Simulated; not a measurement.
Ideal-gas functions of `C[S][Ti]([Cl])([Cl])[Cl]` at 600 K and 1 bar, from a frequency run at PBE0-D4/def2-TZVP.

Molar mass 201.33 g/mol, point group Cs (symmetry number 1), electronic degeneracy 1, moments of inertia 459.159, 572.054, 578.793 u Å². Harmonic wavenumbers (cm⁻¹, unscaled): 28, 86, 91, 110, 115, 124, 136, 156, 382, 478, 492, 514, 710, 960, 962, 1340, 1461, 1466, 3068, 3164, 3169.

Use S(trans) = R[1.5 ln M + 2.5 ln T − 1.1517]; rotational temperatures θ = 24.2544 K / I; S(rot) = R[ln(√π/σ · √(T³/θAθBθC)) + 1.5]; for each mode x = 1.438777 ν̃/T, S = R[x/(eˣ − 1) − ln(1 − e⁻ˣ)] and H = RT x/(eˣ − 1); 1 cm⁻¹ = 0.0119627 kJ/mol; R = 8.31446 J/(mol·K).

**Question.** By hand: the entropy, in J/(mol·K).

**Answer.** Translation 189.6. Rotation: θ = 0.0528, 0.0424, 0.0419 K, giving 135.6. Vibration, mode by mode: 30.77, 21.46, 20.99, 19.42, 19.05, 18.43, 17.67, 16.54, 9.33, 7.62, 7.41, 7.08, 4.83, 3.00, 2.99, 1.46, 1.16, 1.15, 0.04, 0.04, 0.04, in all 210.5. Electronic 0.0. Sum 535.7 J/(mol·K).

**Question.** By hand: H − E and G − E in kJ/mol, counted from the electronic energy.

**Answer.** Zero-point energy ½ × 19012 × 0.0119627 = 113.7; thermal vibration 52.2; translation, rotation and pV give 4 RT = 20.0. H − E = 185.9 kJ/mol, and G − E = 185.9 − 600 × 535.7/1000 = -135.5 kJ/mol.

Vibration gives 39 % of the entropy, 147.8 J/(mol·K) of it from the modes under 150 cm⁻¹: soft modes count most, and the harmonic formula is weakest for them. The sum counts one conformer and one mirror image; others add a mixing term.

Wall-clock times of runs on this molecule (9 atoms): PBE0-D4/def2-TZVP relaxation, 28 s; PBE0-D4/def2-TZVP vibrational analysis, 2.2 min. They ran on 8 threads of Arm Neoverse V2. The hosts were shared with other jobs. The program was a development build.
